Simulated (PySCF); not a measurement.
Core levels of SMILES C[PH](C)->[Au]([Cl])([Cl])[Cl], C2H7AuCl3P

Bonds: Au1-Cl2 2.306 Å, Au1-Cl3 2.313 Å, Au1-Cl4 2.331 Å, Au1-P5 2.308 Å, P5-C6 1.809 Å, P5-C7 1.810 Å. P5 carries H8; C6 carries H9, H10, H11; C7 carries H12, H13, H14.

Level of theory for the core levels: PBE0/pcSseg-1 (x2c-TZVPall-2c with s functions decontracted on Au, pcSseg-1 with s functions decontracted on Cl, pcSseg-1 with s functions decontracted on P), no solvent, Gaussian nuclear model, structure from PBE0-D3(BJ)/def2-SVP (PySCF 2.14.0).

Spinor energies are not binding energies: they lack relaxation and carry the functional's self-interaction error, while the splittings of deep shells compare well with spectra.

Task: List the spinor energies −ε of Au1 between 25 eV and 9 keV with their spin–orbit splittings (spin–orbit X2C-1e with SNSO screening).

Result: 
```json
{"shell": "3s", "−ε (eV)": "3386.8", "splitting (eV)": ""}
{"shell": "3p1/2", "−ε (eV)": "3121.3", "splitting (eV)": "405.88"}
{"shell": "3p3/2", "−ε (eV)": "2715.4", "splitting (eV)": ""}
{"shell": "3d3/2", "−ε (eV)": "2276.4", "splitting (eV)": "86.99"}
{"shell": "3d5/2", "−ε (eV)": "2189.4", "splitting (eV)": ""}
{"shell": "4s", "−ε (eV)": "747.1", "splitting (eV)": ""}
{"shell": "4p1/2", "−ε (eV)": "633.5", "splitting (eV)": "97.70"}
{"shell": "4p3/2", "−ε (eV)": "535.8", "splitting (eV)": ""}
{"shell": "4d3/2", "−ε (eV)": "350.0", "splitting (eV)": "18.43"}
{"shell": "4d5/2", "−ε (eV)": "331.6", "splitting (eV)": ""}
{"shell": "4f5/2", "−ε (eV)": "91.64", "splitting (eV)": "3.75"}
{"shell": "4f7/2", "−ε (eV)": "87.89", "splitting (eV)": ""}
{"shell": "5s", "−ε (eV)": "116.91", "splitting (eV)": ""}
{"shell": "5p1/2", "−ε (eV)": "79.48", "splitting (eV)": "16.72"}
{"shell": "5p3/2", "−ε (eV)": "62.77", "splitting (eV)": ""}
```

The PySCF run behind this (14 atoms in its input) took 30 min on one thread of Arm Neoverse N1, with a peak memory of 2.4 GiB. The host was shared with other jobs.
